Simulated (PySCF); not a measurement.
Isomers of C5H4O3. Theory: PySCF, TDDFT PBE0/def2-SVPD, vertical, gas phase, core orbitals frozen in the response. Geometries: GFN2-xTB; one conformer of each isolated species. Triplets are in the Tamm–Dancoff approximation.

A. `C#CC(=O)OC(C)=O`
B. `C(CC(OC=O)=O)#C`
C. `C=Cc1coc(=O)o1`

Lowest singlet levels (six at most, fewer where fewer were computed) with oscillator strengths:

1. 4.74 eV (f 0.008); 5.59 eV (f 0.002); 5.81 eV (f 0.007); 6.21 eV (f 0.017); 6.78 eV (f 0.004); 6.88 eV (f 0.001); T1 4.24 eV
2. 4.40 eV (f 0.000); 4.97 eV (f 0.000); 5.71 eV (f 0.000); 6.01 eV (f 0.107); 6.31 eV (f 0.001); 6.94 eV (f 0.096); T1 3.94 eV
3. 5.24 eV (f 0.440); 6.19 eV (f 0.001); 6.57 eV (f 0.079); 6.58 eV (f 0.000); 6.78 eV (f 0.000); 6.83 eV (f 0.146); T1 2.98 eV

Question: Match each spectrum to its molecule.

Answer: 1 = B, 2 = A, 3 = C.
- A: S1 at 4.40 eV, HOMO→LUMO (84%), HOMO-1→LUMO (11%); Löwdin shares by element: HOMO oxygen 72% or more, carbon 13% or more (atoms not listed hold the other 15%); LUMO carbon 54% or more, oxygen 22% or more (atoms not listed hold the other 23%); HOMO -8.24 and LUMO -2.07 eV; point group Cs, 3 of its 6 listed states under f = 0.0005.
- B: S1 at 4.74 eV, HOMO→LUMO (82%), HOMO-2→LUMO (12%); Löwdin shares by element: HOMO oxygen 42% or more, carbon 32% or more (atoms not listed hold the other 26%); LUMO carbon 40% or more, oxygen 37% or more (atoms not listed hold the other 23%); HOMO -8.05 and LUMO -1.50 eV.
- C: S1 at 5.24 eV, HOMO→LUMO (95%); Löwdin shares by element: HOMO carbon 57% or more, oxygen 12% or more (atoms not listed hold the other 31%); LUMO carbon 78% or more (atoms not listed hold the other 22%); HOMO -7.01 and LUMO -1.50 eV; point group Cs, 2 of its 6 listed states under f = 0.0005.

Run times: 3 timed runs behind this (TDDFT PBE0/def2-SVPD; inputs of 12 atoms) took 13 to 23 s of wall time each, on one thread of various AMD EPYC and Intel Xeon processors. The hosts were shared with other jobs.
